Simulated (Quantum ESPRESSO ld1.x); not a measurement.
Values are calculated unless marked as measured or tabulated.
A nucleus of charge 94.4 with 93 electrons, configuration [Rn] 5f6 7s1.

Level of theory: Dirac Kohn-Sham, relativistic LDA (MacDonald-Vosko exchange, VWN5 correlation), spin-unpolarised, spherical densities, point nucleus; open shells fill j = l - 1/2 first (ld1.x of Quantum ESPRESSO 7.5).

Energy parts (Ry):
part                      energy
total                  -59863.69
kinetic                 74212.05
electron-nucleus      -155456.46
Hartree                 22204.17
exchange-correlation     -823.46

Orbitals (lengths in bohr, moments of r in powers of bohr; <r^-3> diverges for s and p1/2; r(max) is where P^2 peaks):
| orbital | occ. | eigenvalue (Ry) | <r^4> | <r^-3> | r(max) | small-component weight |
|---|---|---|---|---|---|---|
| 1s1/2 | 2 | -8997.12 | 1.732e-07 | - | 0.0078 | 1.35e-01 |
| 2s1/2 | 2 | -1698.83 | 0.00002319 | - | 0.046 | 3.19e-02 |
| 2p1/2 | 2 | -1639.43 | 0.00001319 | - | 0.034 | 3.20e-02 |
| 2p3/2 | 4 | -1324.37 | 0.00002586 | 38390 | 0.043 | 2.68e-02 |
| 3s1/2 | 2 | -433.189 | 0.0008224 | - | 0.133 | 1.10e-02 |
| 3p1/2 | 2 | -406.263 | 0.0006945 | - | 0.122 | 1.09e-02 |
| 3p3/2 | 4 | -333.063 | 0.001134 | 9634 | 0.140 | 9.41e-03 |
| 3d3/2 | 4 | -291.067 | 0.0007103 | 1725 | 0.108 | 9.32e-03 |
| 3d5/2 | 6 | -276.345 | 0.0008164 | 1309 | 0.112 | 8.94e-03 |
| 4s1/2 | 2 | -112.478 | 0.01646 | - | 0.293 | 4.04e-03 |
| 4p1/2 | 2 | -100.261 | 0.01665 | - | 0.291 | 3.93e-03 |
| 4p3/2 | 4 | -80.8925 | 0.02595 | 2580 | 0.325 | 3.33e-03 |
| 4d3/2 | 4 | -61.5996 | 0.02671 | 436.1 | 0.312 | 3.13e-03 |
| 4d5/2 | 6 | -58.0484 | 0.03014 | 321.7 | 0.323 | 2.99e-03 |
| 4f5/2 | 6 | -32.5291 | 0.03057 | 80.97 | 0.273 | 2.65e-03 |
| 4f7/2 | 8 | -31.5787 | 0.03241 | 75.53 | 0.275 | 2.59e-03 |
| 5s1/2 | 2 | -25.7860 | 0.2865 | - | 0.607 | 1.34e-03 |
| 5p1/2 | 2 | -20.9394 | 0.3403 | - | 0.622 | 1.24e-03 |
| 5p3/2 | 4 | -16.1785 | 0.5377 | 630.9 | 0.695 | 1.03e-03 |
| 5d3/2 | 4 | -9.10967 | 0.8867 | 89.04 | 0.747 | 8.26e-04 |
| 5d5/2 | 6 | -8.39838 | 1.018 | 64.60 | 0.765 | 7.79e-04 |
| 5f5/2 | 6 | -0.99250 | 11.12 | 7.377 | 0.965 | 3.58e-04 |
| 5f7/2 | 0 | -0.91098 | 13.26 | 6.630 | 0.989 | 3.39e-04 |
| 6s1/2 | 2 | -4.40857 | 7.039 | - | 1.29 | 3.22e-04 |
| 6p1/2 | 2 | -3.00284 | 11.56 | - | 1.41 | 2.55e-04 |
| 6p3/2 | 4 | -2.24586 | 21.15 | 94.91 | 1.61 | 1.90e-04 |
| 7s1/2 | 1 | -0.88155 | 287.4 | - | 3.18 | 5.00e-05 |

The highest occupied level is 7s1/2 at -11.994 eV. The configuration is held as typed, so some empty levels lie below it. The density falls to 0.001 e/bohr^3 at r = 4.45 bohr. Summed over all electrons, <r^2> = 69.17 bohr^2, which gives a Langevin (diamagnetic) susceptibility term of -54.8 x 10^-6 cm^3/mol.

Timing: the calculation behind this took 1.4 s on one thread (processor not recorded).
